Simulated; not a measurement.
Results of a calculation; reference values are marked as such.
These are the eigenvalues of the occupied orbitals of an atom or ion with whole-number occupations (Ry). Code: a radial shooting solver on a logarithmic mesh with Libxc functionals. Model: Dirac Kohn-Sham, LDA (Slater exchange, Perdew-Wang correlation), spin-unpolarised, spherical densities, finite nucleus; Fermi nuclear charge, rms radius of each element as measured or else 0.836 A^(1/3) + 0.57 fm.

| orbital | eigenvalue |
|---|---|
| 1s1/2 | -12130.15 |
| 2s1/2 | -2402.617 |
| 2p1/2 | -2334.909 |
| 2p3/2 | -1749.689 |
| 3s1/2 | -635.1221 |
| 3p1/2 | -602.5999 |
| 3p3/2 | -462.9160 |
| 3d3/2 | -411.6573 |
| 3d5/2 | -386.1695 |
| 4s1/2 | -177.1327 |
| 4p1/2 | -161.5609 |
| 4p3/2 | -122.6501 |
| 4d3/2 | -98.17364 |
| 4d5/2 | -91.53922 |
| 4f5/2 | -59.28173 |
| 4f7/2 | -57.37742 |
| 5s1/2 | -45.11419 |
| 5p1/2 | -38.38972 |
| 5p3/2 | -27.71770 |
| 5d3/2 | -17.88808 |
| 5d5/2 | -16.33748 |
| 6s1/2 | -9.41058 |
| 6p1/2 | -7.19371 |
| 6p3/2 | -5.23351 |
| 5f5/2 | -5.13019 |
| 5f7/2 | -4.85278 |
| 6d3/2 | -2.71453 |
| 7p1/2 | -1.95794 |

Which element is it, and in what charge state? The configuration may be excited. Open shells, if any, fill j = l - 1/2 first.

Answer. Z = 106, seaborgium, charge +3: Sg3+ in [Hg] 5f14 6p4 6d3 7p2. The list shows which subshells hold electrons but not how many an open one holds; the 1s level, -6065.1 hartree, gives Z - s = 110.1 by -(Z - s)^2/2, which with screening and relativity narrows Z to a few neighbours, and the depths of the outer levels then fix element, charge and occupations together.

Cost: the run behind this needed 0.25 s of wall time on one thread (processor not recorded).
